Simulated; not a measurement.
Spin states of ZrS, started linear. Each multiplicity (1, 3) was relaxed separately, from its own r2SCANh/def2-TZVP with def2 ECPs geometry; that of the singlet:

```xyz
2

Zr     0.0584     0.0042    -1.0853
S     -0.0584    -0.0042     1.0853
```

Charge 0. Energies are electronic, without zero-point terms. Runs at multiplicity 5 are not shown (unconverged, doubtful or too high), so this orders the listed states alone. The multiplicity alone is fixed; the spatial state is the one that the search reached.

Results with frozen-core CCSD(T)/def2-TZVP with def2 ECPs (restricted for the singlet, unrestricted otherwise):

```tsv
state	ΔE (kcal/mol)	<S²> of the reference	point group	bonding	Hessian
singlet	0.0	0.00	C∞v	same bonds	minimum
triplet	6.2	2.06	C∞v	same bonds	minimum
```

- singlet: Bonds (Å): Zr1–S2 2.179.
- triplet: Bonds (Å): Zr1–S2 2.211.

Frozen orbitals beyond the core potentials: 5. Spin–orbit coupling is left out, which matters for heavy atoms.
singlet: The log notes that the restricted HF determinant, a minimum among restricted ones, is lowered by spin polarisation, as is common in HF with low-lying triplets, stretched bonds or diradicals.
